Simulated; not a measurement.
`C=C(F)C(F)=C(F)F` + HI → `FC(F)=C(F)I` + `C=CF` at 700 K and 1 bar (substitution at a C–C bond).

Program: an electronic-structure code. Geometries: PBE0-D4/def2-TZVP. ΔE: electronic, gas phase. CBS: MP2 limit from def2 TZ/QZ plus the TZ coupled-cluster correction, frozen cores. def2 core potentials past Kr. For I outer-core shells are correlated without core-valence functions, which leaves a few kJ/mol of doubt a bond. One conformer a species, not always the lowest.

```tsv
species	CCSD(T)/CBS energy (Eh)	H − E (kJ/mol)	S (J/(mol·K))
`C=C(F)C(F)=C(F)F`	-552.49428	226.4	482.8
HI	-298.03592	34.6	231.7
`FC(F)=C(F)I`	-672.84860	109.9	426.9
`C=CF`	-177.66469	155.1	309.1
```

H − E and S are ideal-gas, rigid-rotor, harmonic terms from PBE0-D4/def2-TZVP, for one conformer and one mirror image of each species. 1 Eh = 2625.50 kJ/mol, R = 8.31446 J/(mol·K).

By hand: ΔE, ΔH, ΔS and ΔG.

ΔE = (-672.84860) + (-177.66469) − (-552.49428) − (-298.03592) = 0.01691 Eh = 44.4 kJ/mol. Δ(H − E) = 109.9 + 155.1 − 226.4 − 34.6 = 4.0, so ΔH = 48.4 kJ/mol. ΔS = 426.9 + 309.1 − 482.8 − 231.7 = 21.5 J/(mol·K). ΔG = 48.4 − 700 × (21.5)/1000 = 33.3 kJ/mol.

By hand: the equilibrium constant, and the temperature at which ΔG would vanish if ΔH and ΔS stayed fixed.

log₁₀ K = −ΔG/(RT ln 10) = -2.5. ΔG = 0 at ΔH/ΔS = 2251 K.

ΔH outweighs TΔS. A doubt of 5 kJ/mol in ΔE shifts log₁₀ K by 0.4 here. Other conformers and mirror images would add mixing entropy, several J/(mol·K) or more a flexible species. These are equilibria of isolated gas molecules and say nothing of rates. Largest T1 diagnostic: 0.013 (customary marks: 0.02 for closed shells, 0.045 for open ones).

Wall times of runs on species here (2 to 10 atoms): PBE0-D4/def2-TZVP relaxation (4 runs), 2 to 20 s each; PBE0-D4/def2-TZVP vibrational analysis (4 runs), 3.6 s to 2.2 min each. They ran on 2 to 8 threads of Arm Neoverse V1 (where recorded). Some hosts were shared, so the times are rough. The program was a development build.
